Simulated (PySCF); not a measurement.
Al2(mu-H)2(H)4 (Al₂H₆), SMILES [AlH3].[AlH3] (of the two monomers; the molecule is their bridged dimer), neutral, multiplicity 1.

Coordinates come from a PBE0-D3(BJ)/def2-TZVP optimisation. The isomer is the one that the SMILES or the coordinates give; other isomers of the formula were not compared.

All values below come from C-PCM-ωB97X/def2-SVP (PySCF).

The values are the electrostatic part of the solvation free energy, E(continuum) − E(gas) at the gas-phase geometry, in a cavity of scaled van der Waals radii (PySCF's table); cavitation and dispersion terms are not included. A continuum can't describe solvent molecules that bind to the metal. In vacuum the orbital gap is 11.90 eV. The dipole moment in vacuum is 0.00 D.

Computed values in water (ε = 78.36), N,N-dimethylformamide (ε = 37.22), n-hexane (ε = 1.88):
```json
[
 {"solvent": "water", "ε": "78.36", "ΔG(elec) (kcal/mol)": "-4.0", "dipole (D)": "0.00", "gap (eV)": "12.24"},
 {"solvent": "N,N-dimethylformamide", "ε": "37.22", "ΔG(elec) (kcal/mol)": "-4.0", "dipole (D)": "0.00", "gap (eV)": "12.24"},
 {"solvent": "n-hexane", "ε": "1.88", "ΔG(elec) (kcal/mol)": "-1.8", "dipole (D)": "0.00", "gap (eV)": "12.05"}
]
```
